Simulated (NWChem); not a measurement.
System: InNH$_{6}$O; SMILES of its parts N.[OH][InH2]

NWChem input:

```
start job
memory heap 200 mb stack 900 mb global 1100 mb
geometry units angstroms
  In    -0.306455     0.376366     0.025921
  H     -1.041858     0.630075     1.569012
  H     -0.885427     0.789150    -1.555812
  O      1.741099     0.160474     0.153787
  H      2.254793     0.698833    -0.455542
  N      0.038052    -1.953684    -0.010884
  H     -0.177674    -2.491630    -0.847948
  H     -0.210211    -2.508433     0.806226
  H      1.048359    -1.742575     0.010833
end
basis spherical
  * library 3-21g
end
dft
  xc hfexch
  iterations 150
end
driver
  maxiter 120
end
task dft optimize
task dft freq
```

NWChem printed, in part:

```
             Northwest Computational Chemistry Package (NWChem) 7.3.0
             --------------------------------------------------------

 C1  symmetry detected

                             Geometry "geometry" -> ""
                             -------------------------

 Output coordinates in angstroms (scale by  1.889725989 to convert to a.u.)

  No.       Tag          Charge          X              Y              Z
 ---- ---------------- ---------- -------------- -------------- --------------
    1 In                  49.0000    -0.14275005     0.44913811     0.00458858
    2 H                    1.0000    -0.65110460     0.97163933     1.57139546
    3 H                    1.0000    -0.57864311     1.05874814    -1.55933320
    4 O                    8.0000     1.65616880    -0.55924719     0.05445363
    5 H                    1.0000     2.31419013    -0.26744992    -0.58339905
    6 N                    7.0000    -0.74919444    -1.82709360    -0.00833867
    7 H                    1.0000    -1.19564845    -2.23504522    -0.82739546
    8 H                    1.0000    -1.16123608    -2.23913724     0.82682086
    9 H                    1.0000     0.26220534    -2.03288956    -0.03018751

 Effective nuclear repulsion energy (a.u.)     284.5472060568

                                Z-matrix (autoz)
                                --------

 Units are Angstrom for bonds and degrees for angles

      Type          Name      I     J     K     L     M      Value
      ----------- --------  ----- ----- ----- ----- ----- ----------
    1 Stretch                  1     2                       1.72810
    2 Stretch                  1     3                       1.73421
    3 Stretch                  1     4                       2.06287
    4 Stretch                  1     6                       2.35567
    5 Stretch                  4     5                       0.96177
    6 Stretch                  6     7                       1.01814
    7 Stretch                  6     8                       1.01836
    8 Stretch                  6     9                       1.03236
    9 Bend                     1     4     5               115.61341
   10 Bend                     1     6     7               120.29658
   11 Bend                     1     6     8               119.38237
   12 Bend                     1     6     9                86.59033
   13 Bend                     2     1     3               129.59928
   14 Bend                     2     1     4               112.48326
   15 Bend                     2     1     6               102.79156
   16 Bend                     3     1     4               114.38212
   17 Bend                     3     1     6               105.66488
   18 Bend                     4     1     6                75.65798
   19 Bend                     7     6     8               108.67504
   20 Bend                     7     6     9               109.43271
   21 Bend                     8     6     9               109.45699
   22 Torsion                  2     1     4     5        -130.90006
   23 Torsion                  2     1     6     7         136.40940
   24 Torsion                  2     1     6     8          -2.57922
   25 Torsion                  2     1     6     9        -113.03004
   26 Torsion                  3     1     4     5          30.00608
   27 Torsion                  3     1     6     7          -1.53699
   28 Torsion                  3     1     6     8        -140.52561
   29 Torsion                  3     1     6     9         109.02358
   30 Torsion                  4     1     6     7        -113.30430
   31 Torsion                  4     1     6     8         107.70707
   32 Torsion                  4     1     6     9          -2.74374
   33 Torsion                  5     4     1     6         130.96480

  xc_inp: hfexch multiplicative factor not found.

                           NWChem Geometry Optimization
                           ----------------------------

 maximum gradient threshold         (gmax) =   0.000450
 rms gradient threshold             (grms) =   0.000300
 maximum cartesian step threshold   (xmax) =   0.001800
 rms cartesian step threshold       (xrms) =   0.001200
 fixed trust radius                (trust) =   0.300000
 source of zmatrix                         =   autoz

          -------------------
          Energy Minimization
          -------------------

 Using diagonal initial Hessian
 Scaling for Hessian diagonals: bonds = 1.00  angles = 0.25  torsions = 0.10

          --------
          Step   0

                                 NWChem DFT Module
                                 -----------------

 Summary of "ao basis" -> "ao basis" (spherical)
 ------------------------------------------------------------------------------
       Tag                 Description            Shells   Functions and Types
 ---------------- ------------------------------  ------  ---------------------
 In                          3-21g                  13       31   6s5p2d
 H                           3-21g                   2        2   2s
 O                           3-21g                   5        9   3s2p
 N                           3-21g                   5        9   3s2p

            General Information
            -------------------
          SCF calculation type: DFT
          Wavefunction type:  closed shell.
          No. of atoms     :     9
          No. of electrons :    70
           Alpha electrons :    35
            Beta electrons :    35
          Charge           :     0
          Spin multiplicity:     1
          Use of symmetry is: off; symmetry adaption is: off
          Maximum number of iterations: 150
          AO basis - number of functions:    61
                     number of shells:    35
          Convergence on energy requested:  1.00D-06
          Convergence on density requested:  1.00D-05
          Convergence on gradient requested:  5.00D-04

[...]

      ----------------------
      Optimization converged
      ----------------------

  Step       Energy      Delta E   Gmax     Grms     Xrms     Xmax
  ---- ---------------- -------- -------- -------- -------- --------
@   16   -5846.83598831 -4.4D-08  0.00001  0.00000  0.00016  0.00047
                                     ok       ok       ok       ok

                                Z-matrix (autoz)
                                --------

 Units are Angstrom for bonds and degrees for angles

[...]

 Rotational Constants
 --------------------
 A=   0.252192 cm-1  (  0.362840 K)
 B=   0.185487 cm-1  (  0.266868 K)
 C=   0.116207 cm-1  (  0.167192 K)

 Temperature                      =   298.15K
 frequency scaling parameter      =   1.0000

 Zero-Point correction to Energy  =   42.270 kcal/mol  (  0.067362 au)
 Thermal correction to Energy     =   46.062 kcal/mol  (  0.073404 au)
 Thermal correction to Enthalpy   =   46.654 kcal/mol  (  0.074348 au)

 Total Entropy                    =   76.735 cal/mol-K
   - Translational                =   40.927 cal/mol-K (mol. weight = 150.9490)
   - Rotational                   =   25.187 cal/mol-K (symmetry #  =        1)
   - Vibrational                  =   10.621 cal/mol-K

 Cv (constant volume heat capacity) =   21.014 cal/mol-K
   - Translational                  =    2.979 cal/mol-K
   - Rotational                     =    2.979 cal/mol-K
   - Vibrational                    =   15.055 cal/mol-K

[normal modes left out]

 ----------------------------------------------------------------------------
 Normal Eigenvalue ||           Projected Infra Red Intensities
  Mode   [cm**-1]  || [atomic units] [(debye/angs)**2] [(KM/mol)] [arbitrary]
 ------ ---------- || -------------- ----------------- ---------- -----------
    1       -0.000 ||    0.003084           0.071         3.006       0.278
    2        0.000 ||    0.000247           0.006         0.241       0.022
    3        0.000 ||    0.000634           0.015         0.619       0.057
    4        0.000 ||    0.000148           0.003         0.145       0.013
    5        0.000 ||    0.002695           0.062         2.627       0.243
    6        0.000 ||    0.002345           0.054         2.286       0.211
    7      194.169 ||    0.025849           0.596        25.199       2.329
    8      216.351 ||    0.193193           4.457       188.334      17.409
    9      303.017 ||    0.000303           0.007         0.296       0.027
   10      317.249 ||    0.001395           0.032         1.360       0.126
   11      382.028 ||    0.021987           0.507        21.434       1.981
   12      482.298 ||    0.151299           3.491       147.494      13.634
   13      596.118 ||    0.345221           7.965       336.539      31.109
   14      627.218 ||    0.211243           4.874       205.930      19.036
   15      673.597 ||    0.082216           1.897        80.148       7.409
   16      700.667 ||    0.123986           2.860       120.868      11.173
   17      717.465 ||    0.269179           6.210       262.409      24.257
   18      859.215 ||    0.196086           4.524       191.154      17.670
   19     1359.801 ||    0.499238          11.518       486.682      44.989
   20     1781.090 ||    0.437644          10.097       426.637      39.438
   21     1816.366 ||    0.107112           2.471       104.418       9.652
   22     1832.843 ||    0.023088           0.533        22.507       2.081
   23     1878.974 ||    0.055635           1.284        54.236       5.014
   24     3459.202 ||    0.144437           3.332       140.804      13.016
   25     3688.462 ||    0.061692           1.423        60.140       5.559
   26     3751.283 ||    0.033632           0.776        32.787       3.031
   27     3945.339 ||    0.002598           0.060         2.533       0.234
 ----------------------------------------------------------------------------
```

Level: Hartree-Fock/3-21G, non-relativistic.
